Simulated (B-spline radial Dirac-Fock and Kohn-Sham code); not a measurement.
Scattering functions of V¹⁶⁺

System: vanadium as V¹⁶⁺, configuration [He] 2s2 2p3.

Method: configuration-average Dirac-Fock orbitals. Computed with a radial B-spline solver. f₀ is the Fourier transform of the spherical electron density, S the Waller-Hartree incoherent function, and s = sin θ/λ. The electron scattering factor follows from the Mott-Bethe formula f_e = 0.023934 Å⁻¹·(Z − f₀)/s².

| s (Å⁻¹) | f₀ | S | f_e (Å) |
| --- | --- | --- | --- |
| 0 | 7.000 | 0.000 | – |
| 0.04 | 6.995 | 0.007 | 239.417 |
| 0.05 | 6.992 | 0.011 | 153.255 |
| 0.06 | 6.988 | 0.016 | 106.450 |
| 0.07 | 6.984 | 0.021 | 78.229 |
| 0.09 | 6.974 | 0.035 | 47.354 |
| 0.12 | 6.954 | 0.062 | 26.670 |
| 0.15 | 6.928 | 0.097 | 17.096 |
| 0.18 | 6.897 | 0.139 | 11.896 |
| 0.23 | 6.833 | 0.225 | 7.315 |
| 0.29 | 6.737 | 0.352 | 4.628 |
| 0.36 | 6.600 | 0.532 | 3.029 |
| 0.45 | 6.390 | 0.803 | 1.963 |
| 0.56 | 6.088 | 1.183 | 1.291 |
| 0.71 | 5.619 | 1.751 | 0.825 |
| 0.89 | 5.009 | 2.447 | 0.544 |
| 1.11 | 4.263 | 3.231 | 0.364 |
| 1.39 | 3.412 | 4.036 | 0.243 |
| 1.74 | 2.594 | 4.727 | 0.161 |
| 2.18 | 1.943 | 5.246 | 0.106 |
| 2.73 | 1.524 | 5.635 | 0.069 |
| 3.41 | 1.270 | 5.978 | 0.045 |
| 4.28 | 1.053 | 6.321 | 0.029 |

f₀ starts at the number of electrons, 7, and has fallen to half at s ≈ 1.36 Å⁻¹. The sum of ⟨r²⟩ over the electrons is 0.4371 bohr². For an ion f_e diverges as s goes to zero, because of the net charge.
